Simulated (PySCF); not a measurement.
C₂H₇FOSi (SMILES CC[SiH](O)F), singlet, geometry from GFN2-xTB; PBE/6-31G, IEF-PCM(n-hexane) in PySCF.

Here is a job for PySCF.
```python
from pyscf import gto, scf, dft, solvent

mol = gto.Mole()
mol.atom = '''
    Si   -0.441283    0.368420    0.255305
    O    -1.317410   -0.971848    0.494731
    F    -1.370503    1.189173   -0.762209
    C     1.229558    0.040050   -0.580080
    C     2.164781   -0.848918    0.237965
    H    -0.355021    1.176106    1.460182
    H    -0.965622   -1.746508    0.920451
    H     1.065063   -0.425537   -1.555037
    H     1.733683    0.986706   -0.778020
    H     2.367806   -0.404205    1.209809
    H     3.114268   -0.987031   -0.276102
    H     1.725562   -1.831984    0.399168
'''
mol.basis = '6-31g'
mol.charge = 0
mol.spin = 0
mol.verbose = 4
mol.build()

mf = dft.RKS(mol)
mf.xc = 'pbe'
mf = mf.PCM()
mf.with_solvent.method = 'IEF-PCM'
mf.with_solvent.eps = 1.8819
mf.kernel()
mf.analyze()
```

Q: What does PySCF print? Leave out banner, timings and long lists.

A: 
```
PySCF version 2.14.0

[INPUT] verbose = 4
[INPUT] num. atoms = 12
[INPUT] num. electrons = 50
[INPUT] charge = 0
[INPUT] spin (= nelec alpha-beta = 2S) = 0
[INPUT] symmetry False subgroup None
[INPUT] Mole.unit = angstrom
[INPUT] Symbol           X                Y                Z      unit          X                Y                Z       unit  Magmom
[...]
nuclear repulsion = 249.986468570897
number of shells = 41
number of NR pGTOs = 162
number of NR cGTOs = 63
basis = 6-31g
ecp = {}

******** <class 'pyscf.solvent._attach_solvent.PCMRKS'> ********
method = PCMRKS
initial guess = minao
damping factor = 0
level_shift factor = 0
DIIS = <class 'pyscf.scf.diis.CDIIS'>
diis_start_cycle = 1
diis_space = 8
diis_damp = 0
SCF conv_tol = 1e-09
SCF conv_tol_grad = None
SCF max_cycles = 50
direct_scf = True
direct_scf_tol = 1e-13
XC library pyscf.dft.libxc version 7.1.2
    S. Lehtola, C. Steigemann, M. J. T. Oliveira, and M. A. L. Marques,  SoftwareX 7, 1–5 (2018)
XC functionals = pbe
    J. P. Perdew, K. Burke, and M. Ernzerhof,  Phys. Rev. Lett. 77, 3865 (1996)
    J. P. Perdew, K. Burke, and M. Ernzerhof,  Phys. Rev. Lett. 78, 1396 (1997)
    J. P. Perdew, K. Burke, and M. Ernzerhof,  Phys. Rev. Lett. 77, 3865 (1996)
    J. P. Perdew, K. Burke, and M. Ernzerhof,  Phys. Rev. Lett. 78, 1396 (1997)
radial grids:
    Treutler-Ahlrichs [JCP 102, 346 (1995); DOI:10.1063/1.469408] (M4) radial grids

becke partition: Becke, JCP 88, 2547 (1988); DOI:10.1063/1.454033
pruning grids: <function nwchem_prune>
grids dens level: 3
symmetrized grids: False
atomic radii adjust function: <function treutler_atomic_radii_adjust>
small_rho_cutoff = 0
******** <class 'pyscf.solvent.pcm.PCM'> (In testing) ********

WARN: PCM is an experimental feature. It is still in testing.
Features and APIs may be changed in the future.

lebedev_order = 29 (302 grids per sphere)
eps = 1.8819
frozen = False
Set gradient conv threshold to 3.16228e-05
Initial guess from minao.
tot grids = 144416
PCM E_diel = -0.000194349635013409
Solvent Energy = -0.000194349635013409
init E= -544.831806690476
[...]
PCM E_diel = -0.0091287559213825
Solvent Energy = -0.0091287559213825
cycle= 1 E= -544.276931684436  delta_E= 0.555  |g|= 1.06  |ddm|=    3
[...]
PCM E_diel = -0.00491520840538938
Solvent Energy = -0.00491520840538938
cycle= 2 E= -543.632016932279  delta_E= 0.645  |g|= 2.08  |ddm|= 3.06
[...]
PCM E_diel = -0.00588158145534268
Solvent Energy = -0.00588158145534268
cycle= 3 E= -544.49102221032  delta_E= -0.859  |g|= 0.221  |ddm|= 2.34
[...]
PCM E_diel = -0.00502495557310341
Solvent Energy = -0.00502495557310341
cycle= 4 E= -544.501766203312  delta_E= -0.0107  |g|= 0.0941  |ddm|= 0.319
[...]
PCM E_diel = -0.00504575464204783
Solvent Energy = -0.00504575464204783
cycle= 5 E= -544.503792295176  delta_E= -0.00203  |g|= 0.0183  |ddm|= 0.0933
[...]
PCM E_diel = -0.00509942065558805
Solvent Energy = -0.00509942065558805
cycle= 6 E= -544.503851022749  delta_E= -5.87e-05  |g|= 0.00891  |ddm|= 0.0235
[...]
PCM E_diel = -0.00508826376462073
Solvent Energy = -0.00508826376462073
cycle= 7 E= -544.503867350755  delta_E= -1.63e-05  |g|= 0.00139  |ddm|= 0.00965
[...]
PCM E_diel = -0.00509165438126695
Solvent Energy = -0.00509165438126695
cycle= 8 E= -544.50386780018  delta_E= -4.49e-07  |g|= 0.000534  |ddm|= 0.00199
[...]
PCM E_diel = -0.00509252035893675
Solvent Energy = -0.00509252035893675
cycle= 9 E= -544.503867866481  delta_E= -6.63e-08  |g|= 8.56e-05  |ddm|= 0.000496
[...]
PCM E_diel = -0.00509296992666997
Solvent Energy = -0.00509296992666997
cycle= 10 E= -544.503867868397  delta_E= -1.92e-09  |g|= 1.48e-05  |ddm|= 0.000129
[...]
PCM E_diel = -0.00509288867706663
Solvent Energy = -0.00509288867706663
cycle= 11 E= -544.503867868476  delta_E= -7.91e-11  |g|= 4.21e-06  |ddm|= 3.46e-05
[...]
PCM E_diel = -0.00509286984457656
Solvent Energy = -0.00509286984457656
Extra cycle  E= -544.503867868473  delta_E= 3.18e-12  |g|= 6.27e-06  |ddm|= 1.3e-05
converged SCF energy = -544.503867868473
**** SCF Summaries ****
Total Energy =                        -544.503867868472639
Nuclear Repulsion Energy =             249.986468570897188
One-electron Energy =                -1247.883466205556488
Two-electron Energy =                  453.398222636031335
Two-electron Coulomb Energy =          506.545424320697521
DFT Exchange-Correlation Energy =      -53.147201684666165
HOMO-LUMO gap [eV] =                     6.825124956224941
**** MO energy ****
[...]
 ** Mulliken pop on meta-lowdin orthogonal AOs  **
 ** Mulliken pop  **
 ** Mulliken atomic charges  **
charge of    0Si =      1.06578
charge of    1O =     -0.68694
charge of    2F =     -0.44796
charge of    3C =     -0.44879
charge of    4C =     -0.32742
charge of    5H =     -0.09921
charge of    6H =      0.34503
charge of    7H =      0.12984
charge of    8H =      0.13109
charge of    9H =      0.11141
charge of   10H =      0.12217
charge of   11H =      0.10500
Dipole moment(X, Y, Z, Debye):  3.59438, -1.86667,  1.64155
```
